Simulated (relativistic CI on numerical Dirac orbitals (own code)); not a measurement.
**Inner-shell lines of Hg LV**

Computed by Dirac-Coulomb-Breit CI, KLI orbitals optimised for each configuration, model QED, valence Slater integrals scaled by 0.9 (own radial code, finite nucleus).

Configuration list (outside the closed core 1s2 2p6 3s2 3p6): 2s2 3d8, 2s 3d8 4p. Levels of other configurations are missing.

The table holds the strongest lines. The upper levels have an inner-shell vacancy. Auger decay, open to those above the ionisation limit, is not computed, and radiative decays to configurations outside the model are missing too. Absolute energies can be off by a few tenths of a per cent, and at this charge the scaling can make term splittings too narrow, so close lines can change order. LS names give the leading component, which can be well under half, for lower levels too. Brackets number the levels in order of energy.

```csv
E (eV),Upper,Lower,A (s⁻¹),gA (s⁻¹)
14888.1,2s 3d8 4p 5D°_4 [10],2s2 3d8 3F_4 [1],6.93e+13,6.24e+14
14889.3,2s 3d8 4p 3G°_5 [11],2s2 3d8 3F_4 [1],1.61e+14,1.77e+15
14893.4,2s 3d8 4p 3D°_3 [13],2s2 3d8 1D_2 [2],1.58e+14,1.11e+15
14898.6,2s 3d8 4p 3H°_5 [26],2s2 3d8 1G_4 [6],1.64e+14,1.80e+15
14898.7,2s 3d8 4p 5G°_4 [21],2s2 3d8 3F_3 [4],1.52e+14,1.37e+15
14901.0,2s 3d8 4p 3F°_4 [29],2s2 3d8 1G_4 [6],6.94e+13,6.25e+14
14901.9,2s 3d8 4p 3F°_3 [23],2s2 3d8 3F_3 [4],1.28e+14,8.95e+14
14903.4,2s 3d8 4p 3G°_3 [27],2s2 3d8 3P_2 [5],1.07e+14,7.46e+14
14905.7,2s 3d8 4p 3H°_4 [30],2s2 3d8 1G_4 [6],8.15e+13,7.34e+14
14905.7,2s 3d8 4p 3D°_3 [14],2s2 3d8 3F_4 [1],1.62e+14,1.13e+15
14906.8,2s 3d8 4p 3G°_4 [15],2s2 3d8 3F_4 [1],8.60e+13,7.74e+14
14908.4,2s 3d8 4p 3G°_3 [33],2s2 3d8 1G_4 [6],1.57e+14,1.10e+15
14908.6,2s 3d8 4p 3G°_3 [56],2s2 3d8 3F_2 [8],1.59e+14,1.11e+15
15055.2,2s 3d8 4p 5F°_5 [37],2s2 3d8 3F_4 [1],7.01e+13,7.71e+14
15056.8,2s 3d8 4p 3F°_4 [38],2s2 3d8 3F_4 [1],1.21e+14,1.09e+15
15057.6,2s 3d8 4p 3D°_3 [39],2s2 3d8 3F_4 [1],1.72e+14,1.21e+15
15061.8,2s 3d8 4p 3P°_2 [43],2s2 3d8 1D_2 [2],1.77e+14,8.85e+14
15064.7,2s 3d8 4p 1P°_1 [53],2s2 3d8 1S_0 [3],2.14e+14,6.43e+14
15064.9,2s 3d8 4p 3F°_3 [76],2s2 3d8 1G_4 [6],1.54e+14,1.08e+15
15066.2,2s 3d8 4p 3G°_4 [64],2s2 3d8 3F_3 [4],1.69e+14,1.52e+15
15066.5,2s 3d8 4p 3F°_3 [65],2s2 3d8 3F_3 [4],1.43e+14,1.00e+15
15067.3,2s 3d8 4p 3F°_4 [78],2s2 3d8 1G_4 [6],8.51e+13,7.66e+14
15067.7,2s 3d8 4p 3D°_2 [66],2s2 3d8 3F_3 [4],1.68e+14,8.42e+14
15068.1,2s 3d8 4p 3G°_5 [79],2s2 3d8 1G_4 [6],1.26e+14,1.38e+15
15068.3,2s 3d8 4p 3D°_3 [74],2s2 3d8 3P_2 [5],8.15e+13,5.70e+14
15069.6,2s 3d8 4p 3D°_3 [50],2s2 3d8 1D_2 [2],1.22e+14,8.57e+14
15069.7,2s 3d8 4p 3G°_3 [93],2s2 3d8 3F_2 [8],9.73e+13,6.81e+14
15069.8,2s 3d8 4p 3H°_5 [80],2s2 3d8 1G_4 [6],8.84e+13,9.73e+14
15070.2,2s 3d8 4p 3G°_5 [42],2s2 3d8 3F_4 [1],1.50e+14,1.65e+15
15073.2,2s 3d8 4p 3F°_4 [45],2s2 3d8 3F_4 [1],8.68e+13,7.81e+14
15074.1,2s 3d8 4p 1P°_1 [99],2s2 3d8 3P_0 [9],2.18e+14,6.55e+14
15074.3,2s 3d8 4p 3F°_2 [95],2s2 3d8 3F_2 [8],1.86e+14,9.32e+14
15075.1,2s 3d8 4p 3F°_3 [96],2s2 3d8 3F_2 [8],1.23e+14,8.63e+14
15075.5,2s 3d8 4p 3D°_1 [97],2s2 3d8 3F_2 [8],1.87e+14,5.62e+14
15075.5,2s 3d8 4p 1G°_4 [87],2s2 3d8 1G_4 [6],1.22e+14,1.10e+15
```

The run behind this took 0.09 s (wall time) on one thread (processor not recorded).
